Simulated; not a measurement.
`C[AsH]C[SiH3]` + acetic acid → `CC(=O)O[SiH3]` + `C[AsH]C` at 600 K and 1 bar (ligand exchange at the Si–C bond).

Isolated molecules relaxed with PBE0-D4/def2-TZVP; ΔE leaves out vibrations. CBS: MP2 limit from def2 TZ/QZ plus the TZ coupled-cluster correction, frozen cores. For As outer-core shells are correlated without core-valence functions, which leaves a few kJ/mol of doubt a bond. Scalar relativity is left out up to krypton. One conformer a species, not always the lowest.

| species | CCSD(T)/CBS energy (Eh) | H − E (kJ/mol) | S (J/(mol·K)) |
| --- | --- | --- | --- |
| `C[AsH]C[SiH3]` | -2605.60300 | 324.9 | 475.9 |
| `CC(=O)O` | -228.87529 | 204.1 | 348.2 |
| `CC(=O)O[SiH3]` | -519.18600 | 263.0 | 428.1 |
| `C[AsH]C` | -2315.32263 | 265.2 | 384.4 |

H − E and S are ideal-gas, rigid-rotor, harmonic terms from PBE0-D4/def2-TZVP, for one conformer and one mirror image of each species. 1 Eh = 2625.50 kJ/mol, R = 8.31446 J/(mol·K).

Question: By hand: ΔE, ΔH, ΔS and ΔG.

Answer: ΔE = (-519.18600) + (-2315.32263) − (-2605.60300) − (-228.87529) = -0.03034 Eh = -79.7 kJ/mol. Δ(H − E) = 263.0 + 265.2 − 324.9 − 204.1 = -0.8, so ΔH = -80.5 kJ/mol. ΔS = 428.1 + 384.4 − 475.9 − 348.2 = -11.6 J/(mol·K). ΔG = -80.5 − 600 × (-11.6)/1000 = -73.5 kJ/mol.

Question: By hand: the equilibrium constant, and the temperature at which ΔG would vanish if ΔH and ΔS stayed fixed.

Answer: log₁₀ K = −ΔG/(RT ln 10) = 6.4. ΔG = 0 at ΔH/ΔS = 6940 K, far beyond where these terms or the molecules hold.

The number of gas molecules stays the same, so ΔS is small and ΔH decides. A doubt of 5 kJ/mol in ΔE shifts log₁₀ K by 0.4 here. Other conformers and mirror images would add mixing entropy, several J/(mol·K) or more a flexible species. Modes under 60 cm⁻¹, often nearly free rotors, make the harmonic entropy too high. These are equilibria of isolated gas molecules and say nothing of rates. Largest T1 diagnostic: 0.015 (customary marks: 0.02 for closed shells, 0.045 for open ones).

Wall-clock times of runs on species here (8 to 13 atoms): PBE0-D4/def2-TZVP relaxation (4 runs), 22 to 64 s each; PBE0-D4/def2-TZVP vibrational analysis (4 runs), 43 s to 3.7 min each. They ran on 2 to 4 threads of virtual AMD Turin (where recorded). Some hosts were shared with other jobs. The program was a development build.
